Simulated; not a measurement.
Ga V, configuration [Ne] 3s2 3p5 3d9 4s1 (not the ground configuration).

Method: Dirac Kohn-Sham, PBE, spin-unpolarised, spherical densities, finite nucleus; open shells fill j = l - 1/2 first; Fermi nuclear charge, rms radius 3.9973 fm; computed with a radial shooting solver on a logarithmic mesh with Libxc functionals.

Energy parts (eV):
| part | energy |
|---|---|
| total | -52669.298 |
| kinetic | 53723.665 |
| electron-nucleus | -125251.080 |
| Hartree | 20849.138 |
| exchange-correlation | -1991.021 |

Orbitals (lengths in bohr, moments of r in powers of bohr):
orbital  occ.  eigenvalue (eV)   <1/r>       <r^4>  small-component weight
1s1/2       2        -10303.79   31.30  0.00002598                1.26e-02
2s1/2       2        -1335.563   6.888    0.005421                2.42e-03
2p1/2       2        -1191.122   6.848    0.003832                2.40e-03
2p3/2       4        -1163.421   6.673    0.004074                2.36e-03
3s1/2       2        -217.2361   2.227      0.3575                5.63e-04
3p1/2       2        -170.0669   2.108      0.4308                5.17e-04
3p3/2       3        -166.2647   2.067      0.4560                5.05e-04
3d3/2       4         -86.3595   1.792      0.8592                3.96e-04
3d5/2       5         -85.8171   1.782      0.8763                3.93e-04
4s1/2       1         -54.3354  0.7591       17.86                1.06e-04
4p1/2       0         -43.3210  0.6719       28.55                8.74e-05
4p3/2       0         -42.8574  0.6639       29.67                8.61e-05
4d3/2       0         -27.2185  0.5079       87.45                5.74e-05
4d5/2       0         -27.1642  0.5068       88.18                5.73e-05
5s1/2       0         -23.9510  0.3777       285.6                4.13e-05

The highest occupied level is 4s1/2 at -54.335 eV. Summed over all electrons, <r^2> = 13.07 bohr^2, which gives a Langevin (diamagnetic) susceptibility term of -10.4 x 10^-6 cm^3/mol. The electron density at the nucleus is 2.827e+04 e/bohr^3. The density falls to 0.001 e/bohr^3 at r = 2.92 bohr.

Run time: the run behind this needed 0.1 s of wall time on one thread (processor not recorded).
